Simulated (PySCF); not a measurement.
**TDDFT excited states: C8H14O2Si2**

Species: C₈H₁₄O₂Si₂.
SMILES: `[Si@]1(CC[Si@@H](O1)C#CC)(CC=C)O`

Computed, not measured: TDDFT CAM-B3LYP/def2-SVPD, vertical, gas phase, core orbitals frozen in the response (PySCF). Isolated species at its PBE0-D3(BJ)/def2-SVP geometry (one conformer only).

Q: Predict the UV-vis stick spectrum at this level.

A: 

| state | E (eV) | λ (nm) | f | main configurations (H = HOMO, L = LUMO) |
| --- | --- | --- | --- | --- |
| S1 | 5.73 | 216.4 | 0.0005 | H-1→L (48%), H-1→L+2 (11%) |
| S2 | 6.08 | 203.8 | 0.0026 | H-2→L (27%), H-1→L+4 (16%), H-2→L+2 (15%) |
| S3 | 6.20 | 199.8 | 0.0006 | H-2→L+4 (31%), H-2→L+3 (13%), H-2→L+5 (12%) |
| S4 | 6.65 | 186.5 | 0.361 | H→L+1 (92%) |
| S5 | 6.85 | 181.1 | 0.051 | H→L (50%), H→L+4 (22%) |
| S6 | 7.22 | 171.7 | 0.013 | H-1→L+2 (47%), H-1→L+3 (32%) |
| S7 | 7.37 | 168.2 | 0.0096 | H-2→L+3 (41%), H-2→L+2 (40%) |
| S8 | 7.42 | 167.1 | 0.018 | H-3→L (51%), H-1→L (9%) |
| S9 | 7.54 | 164.4 | 0.122 | H→L+4 (20%), H→L+5 (20%), H→L (16%) |
| S10 | 7.62 | 162.7 | 0.017 | H→L+6 (36%), H→L+8 (26%), H→L+5 (9%) |

Triplets (Tamm–Dancoff): T1 4.21 eV, H→L+1 (76%); T2 4.85 eV, H-2→L (31%), H-2→L+4 (10%), H-1→L+2 (9%); T3 5.25 eV, H-1→L (31%), H-1→L+2 (14%), H-2→L+4 (12%); T4 5.31 eV, H-1→L+4 (21%), H-2→L (14%), H-2→L+2 (10%).

The lowest singlet lies at 5.73 eV (216 nm, ultraviolet) and is very weak; its leading configuration is HOMO-1→LUMO (48%). The most intense listed level is S4 at 6.65 eV (186 nm, f = 0.361), 0.92 eV above S1. Löwdin shares by element: HOMO carbon 68% or more, silicon 8% or more (atoms not listed hold the other 24%); LUMO silicon 27%, carbon 24% or more (atoms not listed hold the other 49%). Orbital energies (eV): HOMO-3 -9.87, HOMO-2 -9.11, HOMO-1 -8.85, HOMO -8.50, LUMO 0.87, LUMO+1 1.02, LUMO+2 1.17. The oscillator strengths of these states sum to 0.595; summed over the whole spectrum of an exact calculation they would give the number of electrons, 106 (Thomas–Reiche–Kuhn). The listed states span 1.89 eV, and the widest gap between neighbours is 0.45 eV (S3 to S4). Only the lowest 10 singlets were computed, as vertical energies without vibronic structure.

Run time: the TDDFT CAM-B3LYP/def2-SVPD run behind this (26 atoms in its input) took 4.4 min of wall time on 2 threads of Intel Xeon Platinum 8175M, with a peak memory of 2.8 GiB. The host was shared with other jobs, which can slow a run.
